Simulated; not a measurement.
A set of 12 reactions (redistribution), with CCSD(T)/CBS values in kJ/mol:

| reaction | ΔE |
| --- | --- |
| `[OH][SnH]([Cl])[Cl]` + `F[Si](F)(Cl)Br` → `[OH][Sn]([Cl])([Cl])[Br]` + `F[SiH](F)Cl` | -10.5 |
| `[CH3][AlH][Se]C` + `Cl[SiH2][SnH3]` → `[CH3][AlH][SnH3]` + `C[Se][SiH2]Cl` | 34.8 |
| `C[O][Ga]([Br])[O][SiH3]` + `OB(O)[SiH3]` → `C[O][Ga]([OH])[Br]` + `OB([SiH3])O[SiH3]` | -1.7 |
| `[OH][Ga]([Br])[Br]` + `C[N](C)[AlH][SH]` → `C[N](C)[Ga]([Br])[Br]` + `[OH][AlH][SH]` | -47.2 |
| `[OH][Ga]([Br])[Br]` + `[OH][Ga]([OH])[OH]` → 2 `[OH][Ga]([OH])[Br]` | -1.8 |
| `C[O][GeH]([F])[Cl]` + `C[SiH](Cl)[GeH3]` → `[F][GeH]([Cl])[GeH3]` + `CO[SiH](C)Cl` | -84.9 |
| `N[SiH](F)[SiH2][SiH3]` + `[OH][Sn][Br]` → `N[SiH](O)[SiH2][SiH3]` + `[F][Sn][Br]` | 7.9 |
| `[F][Al]([Cl])[GeH3]` + `CS[SiH](F)S` → `C[S][Al]([F])[Cl]` + `F[SiH](S)[GeH3]` | -17.1 |
| `B[SiH2]CS[SiH3]` + `N[SiH2][CH2][GeH3]` → `N[SiH2]CS[SiH3]` + `B[SiH2][CH2][GeH3]` | -4.8 |
| `[SiH3][SiH2][GeH2][GeH2][SiH2][GeH3]` + `F[SiH2][GeH3]` → `[F][GeH2][SiH2][SiH3]` + `[GeH3][SiH2][GeH2][SiH2][GeH3]` | 89.4 |
| `[SiH3][SiH2][GeH2][GeH2][SiH2][GeH3]` + `[SiH3][SiH2][SiH3]` → `[SiH3][SiH2][SiH2][SiH3]` + `[SiH3][GeH2][GeH2][SiH2][GeH3]` | 2.0 |
| `O[SiH]1[SiH2][SiH2]1` + `FB(F)F` → `F[SiH]1[SiH2][SiH2]1` + `OB(F)F` | -29.6 |

Program: an electronic-structure code. Geometries: PBE0-D4/def2-TZVP. ΔE: electronic, gas phase. CCSD(T)/CBS adds triple-zeta CCSD(T) − MP2 to the extrapolated MP2 energy (def2 sets, frozen cores). This one scheme is used for every species. DFT in def2-TZVPP. B3LYP here is the variant with VWN-RPA as its local correlation; programs differ in this. Elements past krypton have def2 core potentials. For Br, Ga, Ge, Se, Sn outer-core shells are correlated without core-valence functions, which leaves a few kJ/mol of doubt a bond. Scalar relativity is left out up to krypton. Each species was taken in one conformer, which may not be the lowest.

(1) Give the mean, mean absolute and largest difference (level minus CCSD(T)/CBS, kJ/mol) for: r2SCAN-D4, B3LYP-D4, ωB97X-V, ωB97M-V, B2PLYP, PBE, PBE0, HF/def2-TZVPP, MP2/def2-TZVPP, SCS-MP2/def2-TZVPP, CCSD(T)/def2-TZVPP, HF/def2-QZVPP, HF/CBS(def2), MP2/CBS(def2). (Estimate.)

The largest T1 diagnostic in the set is 0.015, for `F[SiH]1[SiH2][SiH2]1` (customary mark 0.02).

CCSD(T)/CBS is a level of theory with its own doubt, and the functionals carry their triple-zeta basis error, so these figures describe this set and don't rank the functionals.

Answers

(1) The program gave:
| level | mean | mean absolute | largest |
| --- | --- | --- | --- |
| r2SCAN-D4 | -0.2 | 2.8 | -8.6 |
| B3LYP-D4 | -0.7 | 2.1 | 6.0 |
| ωB97X-V | -0.2 | 2.8 | -10.3 |
| ωB97M-V | 0.1 | 2.9 | 7.7 |
| B2PLYP | -0.6 | 2.2 | -7.0 |
| PBE | -0.8 | 4.5 | -18.0 |
| PBE0 | -0.4 | 3.4 | -13.3 |
| HF/def2-TZVPP | -1.3 | 4.7 | -9.6 |
| MP2/def2-TZVPP | 1.3 | 1.5 | 4.0 |
| SCS-MP2/def2-TZVPP | 0.7 | 1.6 | 3.6 |
| CCSD(T)/def2-TZVPP | 1.3 | 2.2 | 4.3 |
| HF/def2-QZVPP | -1.6 | 5.1 | -9.4 |
| HF/CBS(def2) | -1.7 | 5.1 | -9.3 |
| MP2/CBS(def2) | 0.0 | 1.5 | 5.1 |

Wall-clock times of runs on species here (3 to 20 atoms): PBE0-D4/def2-TZVPP single point (45 runs), 0.35 to 16 s each on 2 to 6 threads, plus one NVIDIA H100 GPU for 8 of the runs; B3LYP-D4/def2-TZVPP single point (45 runs), 0.4 to 17 s each on 2 to 6 threads, plus one NVIDIA H100 GPU for 8 of the runs; wB97X-V/def2-TZVPP single point (45 runs), 0.75 to 28 s each on 2 to 6 threads, plus one NVIDIA H100 GPU for 8 of the runs; CCSD(T)/def2-QZVPP single point (4 runs), 8.5 to 68 s each on 2 to 4 threads, plus one NVIDIA H100 GPU for 2 of the runs; PBE0-D4/def2-TZVP relaxation (44 runs), 2.3 s to 4.9 min each on 2 to 6 threads, plus one NVIDIA H100 GPU for 10 of the runs; PBE0-D4/def2-TZVP vibrational analysis (31 runs), 5.5 s to 9.2 min each on 2 to 4 threads, plus one NVIDIA H100 GPU for 3 of the runs. They ran on various AMD EPYC, Arm Neoverse and Intel Xeon processors (where recorded). Some hosts and some GPUs were shared with other jobs. The program was a development build.
